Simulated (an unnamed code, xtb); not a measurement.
One start, two levels: fluoride-bridged Ga2(mu-F)2H2F2 (intended: bonds 6 F–Ga, 2 Ga–H), every atom displaced at random, sigma 0.20 A.

```xyz
8

Ga     1.1862     1.1230    -0.4979
Ga    -1.2187    -1.1631     0.4348
H     -2.2910    -0.2760     1.0890
F      0.6703     2.7053    -0.3995
F     -0.4522    -0.4677    -1.1888
H      2.4415     0.5499    -1.1199
F      0.4574     0.5469     1.2569
F     -0.7935    -3.0183     0.4254
```
Charge 0, spin multiplicity 1.

With GFN2-xTB in xtb the first stationary point (minimum) lies 60.0 kJ/mol below the start; the intended bonds are there; point group C2h.

**Question.** What does B3LYP (VWN5)/def2-TZVP, restricted (unnamed code) give from the same start?

**Answer.** The same connectivity: the first stationary point (minimum) lies 147.2 kJ/mol below the start; the intended bonds are there; point group C2h.
Bond lengths (Å): Ga1–F4 1.751, Ga1–F5 1.938, Ga1–H6 1.534, Ga1–F7 1.938, Ga2–H3 1.534, Ga2–F5 1.938, Ga2–F7 1.938, Ga2–F8 1.751; angles (°): F4–Ga1–F5 103.5, F4–Ga1–H6 129.1, F4–Ga1–F7 103.5, F5–Ga1–H6 115.0, F5–Ga1–F7 79.2, H6–Ga1–F7 115.0, H3–Ga2–F5 115.0, H3–Ga2–F7 115.0, H3–Ga2–F8 129.1, F5–Ga2–F7 79.2, F5–Ga2–F8 103.5, F7–Ga2–F8 103.5, Ga1–F5–Ga2 100.8, Ga1–F7–Ga2 100.8.  Bonds are judged by distance (1.2 times the sum of covalent radii, 1.32 for bridging hydrogen, 1.5 where pieces are held stiffly; atoms across a flat four-ring of two O, N, S or halogen bridges, and doubly bridged s-block atoms, are not joined).
